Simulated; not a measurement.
Two isomers of CH9N3Si: A = `NC(N)(N)[SiH3]`, B = `NC[SiH](N)N`.

Gas-phase electronic energies from the program, PBE0-D4/def2-TZVP geometries. CCSD(T)/CBS is the MP2 limit (def2-TZVPP, def2-QZVPP) plus CCSD(T) − MP2 in def2-TZVPP, frozen cores. DFT in def2-TZVPP. B3LYP here is the variant with VWN-RPA as its local correlation; programs differ in this. One conformer a species, not always the lowest.

Q: Which isomer does CCSD(T)/CBS put lower? Give the gap. (Best estimate.)

A: the program gave: B, by 54.5 kcal/mol.

Q: Give E(B) − E(A) in kcal/mol with B3LYP-D4, r2SCAN-D4, CCSD(T)/def2-TZVPP, PBE0-D4, B2PLYP, PBE-D4, CCSD/def2-TZVPP. (Estimate.)

A: the program gave: B3LYP-D4 -53.8, r2SCAN-D4 -53.5, CCSD(T)/def2-TZVPP -53.0, PBE0-D4 -52.0, B2PLYP -54.9, PBE-D4 -49.6, CCSD/def2-TZVPP -54.2. None reverses the order clearly.

Largest T1 diagnostic: 0.011.

From PBE to PBE0 (25 % exact exchange), in def2-TZVPP and without D4, E(B) − E(A) moves by −2.3 kcal/mol. In def2-TZVPP, CCSD(T) changes the Hartree–Fock value by +4.3 kcal/mol (the triples alone add +1.2 kcal/mol) and MP2 changes it by +2.2 kcal/mol.

Wall times of runs on species here (14 atoms): PBE-D4/def2-TZVPP single point (2 runs), 3.1 to 3.4 s each; CCSD(T)/def2-TZVPP single point (2 runs), 3.3 to 4.8 min each. They ran on 4 threads of Arm Neoverse V1 or Intel Xeon Platinum 8259CL. The hosts were shared, so the times are rough. The program was a development build.
